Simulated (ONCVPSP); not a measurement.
Building the ONCV potential for Pa (Z = 91) (PBE, fully relativistic).

ONCVPSP 4.0.1 input, shortened (lines: element, Z, core and valence counts, functional; n l f; lmax; l rc ep ncon nbas qcut; lloc lpopt rc5 dvloc0; l nproj debl; icmod fcfact rcfact), PBE, fully relativistic:

```
  Pa 91.00   13    4        4      upf
    1    0    2.00
    2    0    2.00
    2    1    6.00
    3    0    2.00
    3    1    6.00
    3    2   10.00
    4    0    2.00
    4    1    6.00
    4    2   10.00
    4    3   14.00
    5    0    2.00
    5    1    6.00
    5    2   10.00
    5    3    2.00
    6    0    2.00
    6    1    6.00
    6    2    1.00
    3
    0    2.40    0.00    3    6    5.90
    1    2.85    0.00    4    7    5.40
    2    2.70    0.00    4    9    3.60
    3    0.40    0.00    4    7   24.20
    4    4    0.30    6.00
    0    1    0.90
    1    1    3.80
    2    2    1.50
    3    1    1.70
    0    0.00    0.00
```

Open shells are filled in proportion to 2j + 1.

All-electron outer shells of the reference configuration (PBE, scalar-relativistic, ld1.x):

```csv
shell,level (eV),outermost node (bohr),outermost maximum (bohr)
6s,-58.54,0.80,1.39
6p,-35.20,0.91,1.65
5f,-15.08,0.45,1.11
6d,-14.00,1.10,2.34
```

(1) Is a potential produced?

Results:

(1) No. ONCVPSP 4.0.1 stopped with "oncvpsp_r: lschvkbb convergence ERROR, n= 4 l= 3": the bound-state solver with the separable projectors failed. The 5f radius of 0.40 bohr lies inside the outermost node of the all-electron wave at 0.45 bohr.

Timing: the ONCVPSP run behind this lasted 3 s of wall time on one thread (processor not recorded).
